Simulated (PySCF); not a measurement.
A species of formula C6H7ClN2 has this rotational fingerprint, computed with PBE0/def2-SVPD in PySCF (dipole) on a GFN2-xTB geometry, gas phase:

| Quantity | Value |
| --- | --- |
| Rotational constants | A = 2096, B = 1248, C = 833.4 MHz |
| Dipole components | \|μa\| = 0.24 D, \|μb\| = 0.88 D, \|μc\| = 0.00 D |
| Inertial defect | -39.66 u·Å² |
| κ | -0.34 |

Question: Which structure is it? (One computed conformer of each.)
A. `[Cl:1][c:2]1[cH:3][cH:4][n:5][n:6]1[CH:7]1[CH2:8][CH2:9]1` with N5–N6–C7–C8 35°
B. `[CH2:1]=[CH:2][CH2:3][n:4]1[cH:5][c:6]([Cl:7])[cH:8][n:9]1` with C1–C2–C3–N4 127°, C2–C3–N4–C5 -63°

Answer: A. It is Clc1ccnn1C1CC1, an asymmetric top, point group Cs. The candidates at the same level (rigid rotor, commonest isotopes):

```
         SMILES  A (MHz)  B (MHz)  C (MHz)  μa (D)  μb (D)  μc (D)  Δ (u·Å²)  point group                        rotor
 Clc1ccnn1C1CC1     2096     1248    833.4    0.24    0.88    0.00    -39.66           Cs               asymmetric top
C=CCn1cc(Cl)cn1     3315    705.9    605.6    2.61    1.15    0.59    -33.90           C1  near-prolate asymmetric top
```

`C=CCn1cc(Cl)cn1` has A 58 % too high. In the right answer the mirror of this Cs structure is the ab plane, so μc vanishes by symmetry. No structure here is proved a minimum.

Timing: of two timed runs behind this (TDDFT PBE0/def2-SVPD; inputs of 16 atoms), the shorter needed 56 s of wall time and the longer 92 s, on one thread (processor not recorded).
